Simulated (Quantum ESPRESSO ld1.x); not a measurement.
The californium ion Cf48+, 50 electrons, occupied as [Kr] 4d10 4f4. All-electron calculation, scalar-relativistic Kohn-Sham, revPBE, spin-unpolarised, spherical densities, point nucleus. Program: ld1.x of Quantum ESPRESSO 7.5.

Unscreened Slater integrals over Kohn-Sham orbitals (hartree).

integral,value
"F0(4f,4f)",3.2801
"F2(4f,4f)",1.7616
"F4(4f,4f)",1.1561
"F6(4f,4f)",0.84804
"F0(4f,4d)",3.1094
"F2(4f,4d)",1.5477
"F4(4f,4d)",1.0045
"G1(4f,4d)",1.5600
"G3(4f,4d)",1.0861
"G5(4f,4d)",0.80106
"F0(4f,4p)",3.1183
"F2(4f,4p)",1.5724
"G2(4f,4p)",1.2331
"G4(4f,4p)",0.90975
"F0(4f,4s)",3.2379
"G3(4f,4s)",1.1571
"F0(4d,4d)",3.0172
"F2(4d,4d)",1.5361
"F4(4d,4d)",1.0456
"F0(4d,4p)",3.0215
"F2(4d,4p)",1.5457
"G1(4d,4p)",1.9274
"G3(4d,4p)",1.2328
"F0(4d,4s)",3.1194
"G2(4d,4s)",1.5517
"F0(4p,4p)",3.0344
"F2(4p,4p)",1.5768
"F0(4p,4s)",3.1308
"G1(4p,4s)",2.0814
"F0(4s,4s)",3.2424

Derived for the open shells (J is the average intra-shell exchange parameter used in DFT+U). 4f: F4/F2 = 0.656, F6/F2 = 0.481, J = (286 F2 + 195 F4 + 250 F6)/6435 = 0.1463 hartree.

Time and hardware: the run behind this took 0.72 s of wall time on one thread of Intel Xeon at 2.6 GHz. The host was shared with other jobs.
